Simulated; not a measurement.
C3H7AlS, SMILES `C=[C]([AlH2])SC`. Total charge 0; spin multiplicity 1.

Z-matrix (Å, degrees):
```
C
S 1 1.796
H 1 1.091 2 111.9
H 1 1.091 2 111.9 3 -123.6
H 1 1.091 2 105.9 3 118.2
C 2 1.745 1 103.5 3 61.9
Al 6 1.947 2 128.8 1 -0.0
C 6 1.345 2 118.8 1 180.0
H 7 1.586 6 124.1 2 -0.0
H 7 1.585 6 114.6 2 -180.0
H 8 1.089 6 123.3 2 -0.0
H 8 1.086 6 120.7 2 -180.0
```

(1) List the harmonic frequencies (cm⁻¹, unscaled) at PBE0-D4/def2-TZVP. (Best estimate.)

(2) Is this a minimum?

(3) Give the ideal-gas thermochemistry at 298.15 K and 1 bar (rigid rotor, harmonic oscillator; point group Cs, symmetry number 1).

Results:

(1) The program gave: 29, 109, 169, 186, 256, 298, 332, 488, 547, 604, 700, 748, 791, 838, 938, 964, 985, 1152, 1352, 1424, 1460, 1466, 1598, 1924, 1933, 3055, 3115, 3143, 3153, 3205.

(2) Yes, all 30 modes are real.

(3) Zero-point energy 221.1 kJ/mol; H(298) − E = 244.6 kJ/mol; entropy 370.5 J/(mol·K), of which translation 166.6, rotation 114.6, vibration 89.3; G(298) − E = 134.2 kJ/mol. Modes under 100 cm⁻¹ are hindered rotations or soft bends, so the harmonic entropy is rough.

Wall-clock times of runs on this molecule (12 atoms): PBE0-D4/def2-TZVP relaxation, 60 s; PBE0-D4/def2-TZVP vibrational analysis, 3.4 min. They ran on 4 threads of Arm Neoverse V1 (where recorded). Some hosts were shared, and the program was a development build.
